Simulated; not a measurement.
The numbers below are computed, except where a source is named.
The fermium ion Fm4+, 96 electrons, occupied as [Hg] 5f(up 6, down 6) 6p(up 2, down 2) (spins set by hand, not the high-spin state).

Level of theory: scalar-relativistic Kohn-Sham, PBE, spin-polarised, spherical densities, finite nucleus; Fermi nuclear charge, rms radius 5.89 fm (estimated from 0.836 A^(1/3) + 0.57 fm) (a radial shooting solver on a logarithmic mesh with Libxc functionals).

Energy parts (eV):
part                       energy
total                  -943913.49
kinetic                1153265.16
electron-nucleus      -2425450.08
Hartree                 343212.77
exchange-correlation    -14941.35

Orbitals (lengths in bohr, moments of r in powers of bohr):
| orbital | occ. | eigenvalue (eV) | <r^2> | <1/r> | <r> |
|---|---|---|---|---|---|
| 1s | 2 | -142602.8 | 0.0002050 | 143.7 | 0.01200 |
| 2s | 2 | -27590.89 | 0.003026 | 33.95 | 0.05032 |
| 2p | 6 | -22188.91 | 0.002844 | 26.91 | 0.04811 |
| 3s | 2 | -7177.533 | 0.01943 | 12.40 | 0.1301 |
| 3p | 6 | -5705.961 | 0.02161 | 10.45 | 0.1364 |
| 3d | 10 | -4588.926 | 0.01814 | 9.593 | 0.1246 |
| 4s | 2 | -1944.008 | 0.08808 | 5.436 | 0.2794 |
| 4p | 6 | -1464.955 | 0.1054 | 4.666 | 0.3047 |
| 4d | 10 | -1039.326 | 0.1139 | 4.208 | 0.3149 |
| 4f | 14 | -608.8341 | 0.1078 | 3.869 | 0.3047 |
| 5s | 2 | -478.1433 | 0.3593 | 2.515 | 0.5670 |
| 5p | 6 | -324.6471 | 0.4648 | 2.134 | 0.6436 |
| 5d | 10 | -179.1425 | 0.6278 | 1.792 | 0.7436 |
| 5f | 12 | -47.1092 | 1.344 | 1.248 | 1.058 |
| 6s | 2 | -102.0125 | 1.705 | 1.073 | 1.237 |
| 6p | 4 | -65.5507 | 2.615 | 0.8432 | 1.529 |

The highest occupied level is 5f at -47.109 eV. The electron density at the nucleus is 1.368e+07 e/bohr^3 (large components only). The density falls to 0.001 e/bohr^3 at r = 3.18 bohr. Summed over all electrons, <r^2> = 43.62 bohr^2, which gives a Langevin (diamagnetic) susceptibility term of -34.5 x 10^-6 cm^3/mol.

Time and hardware: the run behind this took 0.46 s of wall time on one thread (processor not recorded).
